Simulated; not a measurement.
Values are calculated unless marked as measured or tabulated.
All-electron atom: Bh+ in [Rn] 5f14 6d4 7s2. Code: a radial shooting solver on a logarithmic mesh with Libxc functionals. Model: Dirac Kohn-Sham, PBE, spin-unpolarised, spherical densities, finite nucleus; open shells fill j = l - 1/2 first; Fermi nuclear charge, rms radius 5.97 fm (estimated from 0.836 A^(1/3) + 0.57 fm).

Normalised radial functions P(r) = r R(r) (large component), r in bohr:

```
   r/bohr * 5f7/2, o 7s1/2 (the largest magnitude, 1.2, reaches the edge; | marks zero, & curves that meet)
   0.0026                             *o
 0.003552                             *o
 0.004852                             *o
 0.006629                             *o
 0.009056                             *o
  0.01237                             &
   0.0169                            o*
  0.02309                           o *
  0.03155                           o *
   0.0431                            o|*
  0.05888                             |o *
  0.08044                             |  o *
   0.1099                             | o       *
   0.1501                           o |             *
   0.2051                         o   |             *
   0.2802                             o      *
   0.3828                     *       |    o
   0.5229       *                     | o
   0.7144  *                    o     |
    0.976       *              o      |
    1.333                *            | o
    1.822                        *    |            o
    2.489                           * |               o
      3.4                             *           o
    4.645                             *    o
    6.345                             *o
    8.669                             &
```

5f7/2: eigenvalue -42.342 eV, 1 radial node at r = 0.330 bohr, <r> = 0.844 bohr, 90 % of the charge inside 1.30 bohr. 7s1/2: eigenvalue -14.628 eV, 6 radial nodes at r = 0.0113, 0.0489, 0.127, 0.274, 0.563, 1.25 bohr, <r> = 2.72 bohr, 90 % of the charge inside 3.93 bohr.

Cost: the calculation behind this needed 0.19 s of wall time on one thread (processor not recorded).
